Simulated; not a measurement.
C3H5FSi (`C#CC(F)[SiH3]`) from Hartree–Fock to CCSD(T)

| atom | x (Å) | y (Å) | z (Å) |
| --- | --- | --- | --- |
| C1 | 1.453 | 1.057 | -1.549 |
| C2 | 0.959 | 0.730 | -0.504 |
| C3 | 0.307 | 0.302 | 0.712 |
| F4 | 1.197 | -0.376 | 1.547 |
| Si5 | -1.167 | -0.854 | 0.320 |
| H6 | 1.901 | 1.354 | -2.468 |
| H7 | -0.052 | 1.178 | 1.266 |
| H8 | -0.667 | -2.025 | -0.437 |
| H9 | -1.783 | -1.281 | 1.600 |
| H10 | -2.147 | -0.086 | -0.487 |

The species carries charge 0 and has multiplicity 1. All single points use the PBE0-D4/def2-TZVP geometry. Frozen core, restricted reference, the Gaussian-basis code of the program. CBS rows extrapolate triple and quadruple zeta; past MP2 they add the triple-zeta difference.

| basis | HF (Eh) | MP2 corr. |
| --- | --- | --- |
| def2-SVP | -504.53693 | -0.66808 |
| def2-TZVPP | -504.89759 | -0.84016 |
| def2-QZVPP | -504.91578 | -0.90376 |

Estimate the CCSD correlation energy and the (T) correction in each basis where they were run (hartree).


| basis | CCSD corr. | (T) |
| --- | --- | --- |
| def2-SVP | -0.71342 | -0.02255 |
| def2-TZVPP | -0.87621 | -0.03648 |
| CBS(def2) | -0.98692 | as TZ |

Wall times of runs on this molecule (10 atoms): PBE0-D4/def2-SVP single point, 0.85 s; CCSD(T)/def2-SVP single point, 3.4 s; PBE0-D4/def2-TZVP relaxation, 26 s; PBE0-D4/def2-TZVP vibrational analysis, 1.9 min. They ran on 4 threads of Arm Neoverse V1. The hosts were shared, and the program was a development build.
